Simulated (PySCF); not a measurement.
## Ions at one geometry of [Tl(NC)2]+

PySCF 2.14.0, RKS PBE0, Tl def2-SVP with ECP60, N def2-SVP, C def2-SVP; non-relativistic Hamiltonian with scalar-relativistic core potentials where named; density fitting; no spin-orbit coupling; singlets restricted, open shells unrestricted. The geometry is relaxed for charge +1, singlet, vacuum:

```xyz
5

Tl    0.0000    0.0000    0.6674
N     1.9779    0.0000    0.6675
C     3.1723    0.0000    0.6681
N    -1.9779    0.0000    0.6675
C    -3.1723    0.0000    0.6681
```

Energies count from the relaxed state; an electron taken off or put on is at rest in vacuum. Charges and spins are Mulliken's.

```
                     state  energy (eV)  spin squared  charge on Tl1 (e)  spin on Tl1 (e)  dipole about the centre of mass (D)
charge +1, singlet, vacuum         0.00          0.00               1.25             0.00                                 0.00
charge +2, doublet, vacuum        15.95          0.84               1.45            -0.11                                 0.00
```

Question: What does the state charge 0, doublet, vacuum give?

Answer: energy (eV) -7.47, spin squared 0.76, charge on Tl1 (e) 0.76, spin on Tl1 (e) 0.52, dipole about the centre of mass (D) 0.00.

With an electron taken off (doublet) the charges change, summed by element, by Tl +0.20 e, N +0.14 e, C +0.66 e. The vertical ionisation energy is 15.95 eV, against −ε(HOMO) = 14.08 eV of the relaxed state. The level lies 1.9 eV too high, as is usual for semilocal functionals and global hybrids, which keep a self-interaction error.

With an electron put on (doublet) the charges change, summed by element, by Tl -0.49 e, N -0.03 e, C -0.48 e. The vertical electron affinity is 7.47 eV, against −ε(LUMO) = 9.54 eV of the relaxed state.

Open shells may have lower solutions than those found.

Cost: 4 timed runs behind this (inputs of 5 atoms) needed 3.5 to 72 s of wall time each, on 2 threads of Intel Xeon Platinum 8259CL (Skylake/Cascade Lake). The hosts were shared with other jobs, which can slow a run.
